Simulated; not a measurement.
Values are calculated unless marked as measured or tabulated.
Db3+, 102 electrons, occupied as [Rn] 5f14 6d2. Level of theory: scalar-relativistic Kohn-Sham, BLYP, spin-polarised, spherical densities, finite nucleus; open shells are filled with parallel spins first (spin-orbit coupling, left out, can overturn this in heavy ions); Fermi nuclear charge, rms radius 5.96 fm (estimated from 0.836 A^(1/3) + 0.57 fm) (a radial shooting solver on a logarithmic mesh with Libxc functionals).

Radial electron density D(r) = 4 pi r^2 rho(r):

| r (bohr) | D(r) (e/bohr) | spin D(r) |
|---|---|---|
| 0.001212 | 56.43 | -0.000131 |
| 0.001656 | 76.83 | -0.000174 |
| 0.002263 | 100.8 | -0.000220 |
| 0.003067 | 125.4 | -0.000263 |
| 0.004189 | 147.2 | -0.000298 |
| 0.005723 | 159.1 | -0.000332 |
| 0.007819 | 156.6 | -0.000405 |
| 0.0106 | 143.8 | -0.000587 |
| 0.01448 | 137.0 | -0.000841 |
| 0.01978 | 157.3 | -0.000362 |
| 0.0268 | 197.6 | 0.00352 |
| 0.03662 | 214.3 | 0.0162 |
| 0.05003 | 183.8 | 0.0394 |
| 0.06834 | 174.9 | 0.0554 |
| 0.09262 | 210.0 | 0.0306 |
| 0.1265 | 182.7 | -0.0131 |
| 0.1729 | 140.1 | 0.0306 |
| 0.2362 | 161.9 | 0.0821 |
| 0.3201 | 111.4 | 0.00159 |
| 0.4373 | 61.43 | 0.107 |
| 0.5974 | 60.43 | 0.156 |
| 0.8161 | 39.69 | -0.0758 |
| 1.106 | 21.82 | 0.386 |
| 1.511 | 10.27 | 1.18 |
| 2.064 | 3.225 | 1.12 |
| 2.798 | 0.7295 | 0.507 |
| 3.822 | 0.1047 | 0.0976 |
| 5.222 | 0.006288 | 0.00624 |

D(r) has 5 maxima, at r = 0.00635, 0.0346, 0.0995, 0.236, 0.543 bohr, and minima at 0.0138, 0.0611, 0.171, 0.466 bohr, inside which lie 1.79, 10.60, 30.39, 63.11 electrons.

Run time: the calculation behind this took 0.48 s of wall time on one thread (processor not recorded).
